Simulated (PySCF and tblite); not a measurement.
Values are calculated unless marked as measured or tabulated.
**Barrier and rate of a pyramidal inversion**

System: C5H6F3O2 (charge +1), numbered as in [CH3:1][O+:2]1[C:3]([F:4])=[CH:5][C@H:6]1[O:7][CH:8]([F:9])[F:10].

Motion: pyramidal inversion at O2. Level: PBE0/pcSseg-1 + D3(BJ) on GFN2-xTB stationary points, with GFN2-xTB thermal terms. Rates follow Eyring's equation with the number of equivalent paths and no tunnelling. Run with tblite and PySCF.

```csv
point,symmetry,E(GFN2) kcal/mol,E(DFT) kcal/mol,ZPE change kcal/mol,lowest mode cm⁻¹
start,C1,0.0,0.0,0.00,46
saddle,C1,6.9,4.7,-0.99,277i
end,C1,0.3,0.3,0.13,55
```

- Electronic barrier: 4.8 kcal/mol
- Barrier with zero-point energy: 3.8 kcal/mol
- ΔH‡ (298 K): 3.7 kcal/mol
- ΔS‡ (298 K, symmetry apart): 0.2 cal/(mol K)
- Paths: 1 equivalent path
- End point: a different minimum
- Mean lifetime of the start against this motion at 298 K: 75 ps
- Cost: 110 s on 1 thread of Arm Neoverse V2, shared host (rough), peak memory 0.93 GiB, launched as `OMP_NUM_THREADS=1 python ens_run.py task.json out`

```csv
T/K,ΔG‡ kcal/mol,k s⁻¹,ΔG kcal/mol,k back s⁻¹
150,3.6,1.6×10⁷,0.5,9.2×10⁷
200,3.6,4.6×10⁸,0.6,1.8×10⁹
250,3.6,3.6×10⁹,0.6,1.1×10¹⁰
298,3.6,1.3×10¹⁰,0.6,3.7×10¹⁰
350,3.7,3.7×10¹⁰,0.6,9.2×10¹⁰
400,3.7,7.7×10¹⁰,0.7,1.8×10¹¹
500,3.9,2.1×10¹¹,0.7,4.4×10¹¹
```

ΔG and ΔG‡ leave out symmetry numbers and mirror images; rates count paths: 1 out, 1 back.

The ion is treated without a counter-ion.
